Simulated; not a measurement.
Isolated molecules relaxed with PBE0-D4/def2-TZVP; ΔE leaves out vibrations. CBS: MP2 limit from def2 TZ/QZ plus the TZ coupled-cluster correction, frozen cores. This one scheme is used for every species. Functionals use def2-TZVPP. B3LYP here is the variant with VWN-RPA as its local correlation; programs differ in this. For As outer-core shells are correlated without core-valence functions, which leaves a few kJ/mol of doubt a bond. Scalar relativity is left out up to krypton. Each species was taken in one conformer, which may not be the lowest.

Reaction (formal exchange of groups at a C–C bond): `CCC[AsH2]` + SiH₄ → `[SiH3]CC[AsH2]` + CH₄

```tsv
level	ΔE (kJ/mol)	difference from CCSD(T)/CBS
PBE0-D4	-38.7	-1.5
B3LYP-D4	-39.0	-1.8
ωB97X-V	-34.8	2.4
ωB97M-V	-38.0	-0.8
B2PLYP	-36.4	0.8
r2SCAN	-39.9	-2.7
B3LYP	-35.6	1.6
MP2/def2-TZVPP	-37.9	-0.7
SCS-MP2/def2-TZVPP	-34.2	3.0
SCS-MP2/def2-QZVPP	-35.6	1.6
CCSD(T)/CBS	-37.2	0
```

Largest T1 diagnostic among the species: 0.011.

The D4 term adds −3.4 kJ/mol with B3LYP and −1.9 kJ/mol with PBE0; it sums over pairs of atoms, weighted by their polarisabilities, and B3LYP, whose exchange is more repulsive, gets the larger term. In def2-TZVPP, CCSD(T) changes the Hartree–Fock value by −6.8 kJ/mol (the triples alone add −1.3 kJ/mol) and MP2 changes it by −9.9 kJ/mol.

CCSD(T)/CBS has its own doubt, a few kJ/mol and more with outer-core shells, so smaller differences from it don't rank the levels.

Wall times of runs on species here (5 to 13 atoms): PBE0-D4/def2-TZVPP single point (4 runs), 0.25 to 4.2 s each; CCSD(T)/def2-TZVPP single point (4 runs), 0.55 s to 5.3 min each. They ran on 2 to 4 threads of AMD EPYC 9R45 or Arm Neoverse V1 (where recorded). Some hosts were shared with other jobs. The program was a development build.
